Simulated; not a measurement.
Values are calculated unless marked as measured or tabulated.
All-electron atom: Md2+ in [Rn] 5f(5/2: 6, 7/2: 6) 6d(3/2: 1, 5/2: 0) (not the ground configuration).

Code: a radial shooting solver on a logarithmic mesh with Libxc functionals. Model: Dirac Kohn-Sham, PBE, spin-unpolarised, spherical densities, finite nucleus; Fermi nuclear charge, rms radius 5.89 fm (estimated from 0.836 A^(1/3) + 0.57 fm).

Energy parts (hartree):
| part | energy |
|---|---|
| total | -35810.1976 |
| kinetic | 46422.6994 |
| electron-nucleus | -94773.7750 |
| Hartree | 13112.2183 |
| exchange-correlation | -571.3403 |

Orbitals (lengths in bohr, moments of r in powers of bohr; r(max) is where P^2 peaks):
orbital	occ.	eigenvalue (hartree)	r(max)
1s1/2	2	-5357.453	0.006778
2s1/2	2	-1038.530	0.04183
2p1/2	2	-1006.442	0.02891
2p3/2	4	-780.1315	0.03909
3s1/2	2	-270.1742	0.1188
3p1/2	2	-255.0968	0.1092
3p3/2	4	-201.6939	0.1292
3d3/2	4	-177.9625	0.09855
3d5/2	6	-167.7829	0.1037
4s1/2	2	-72.87335	0.2633
4p1/2	2	-65.80068	0.2583
4p3/2	4	-51.23878	0.2959
4d3/2	4	-40.08096	0.2824
4d5/2	6	-37.51066	0.2927
4f5/2	6	-22.80812	0.2437
4f7/2	8	-22.08983	0.2482
5s1/2	2	-17.32391	0.5346
5p1/2	2	-14.37532	0.5446
5p3/2	4	-10.57067	0.6190
5d3/2	4	-6.25250	0.6535
5d5/2	6	-5.69048	0.6766
5f5/2	6	-0.94703	0.7927
5f7/2	6	-0.86429	0.8095
6s1/2	2	-2.94322	1.117
6p1/2	2	-2.05136	1.205
6p3/2	4	-1.45140	1.421
6d3/2	1	-0.55127	1.942
6d5/2	0	-0.51667	2.058

The highest occupied level is 6d3/2 at -15.001 eV. The density falls to 0.001 e/bohr^3 at r = 3.76 bohr. Summed over all electrons, <r^2> = 55.38 bohr^2, which gives a Langevin (diamagnetic) susceptibility term of -43.9 x 10^-6 cm^3/mol. The electron density at the nucleus is 1.328e+07 e/bohr^3.

Cost: the calculation behind this took 0.22 s (wall time) on one thread (processor not recorded).
